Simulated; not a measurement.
Valence configurations of the nobelium ion No+ (all share [Rn]). Calculated with a radial shooting solver on a logarithmic mesh with Libxc functionals: Dirac Kohn-Sham, BLYP, spin-unpolarised, spherical densities, point nucleus; open shells fill j = l - 1/2 first. Energies are relative to 5f14 7s1; eigenvalues in eV.

| valence | E (eV) | e(5f5/2) | e(5f7/2) | e(6d3/2) | e(7p1/2) | e(7s1/2) |
|---|---|---|---|---|---|---|
| 5f14 7s1 | 0.000 | -13.720 | -11.387 | - | - | -9.897 |
| 5f14 7s0.5 7p0.5 | 1.885 | -14.343 | -12.009 | - | -6.476 | -10.279 |
| 5f12 7s1 7p2 | 22.072 | -28.699 | -26.134 | - | -8.929 | -13.907 |
| 5f13.5 6d0.5 7s1 | 2.877 | -16.063 | -13.676 | -7.122 | - | -10.347 |
| 5f13.5 7s1.5 | 1.292 | -16.698 | -14.309 | - | - | -10.602 |
| 5f13.5 7s1 7p0.5 | 3.298 | -17.309 | -14.919 | - | -6.917 | -10.965 |
| 5f14 6d0.5 7s0.5 | 1.755 | -13.217 | -10.886 | -6.147 | - | -9.694 |
| 5f13 7s1 7p1 | 8.030 | -21.018 | -18.569 | - | -7.620 | -11.983 |
| 5f12 6d1 7s1 7p1 | 18.779 | -25.829 | -23.273 | -10.821 | -8.013 | -12.650 |
| 5f14 6d1 | 3.545 | -12.779 | -10.449 | -5.911 | - | - |

NIST lists [Rn] 5f14 7s1 as the ground configuration; this level of theory agrees among the configurations tried. The energies are those of spherical spin-averaged densities, not of single terms.

Cost: 10 timed runs behind this took 0.17 to 0.19 s of wall time each (median 0.18 s), on one thread (processor not recorded).
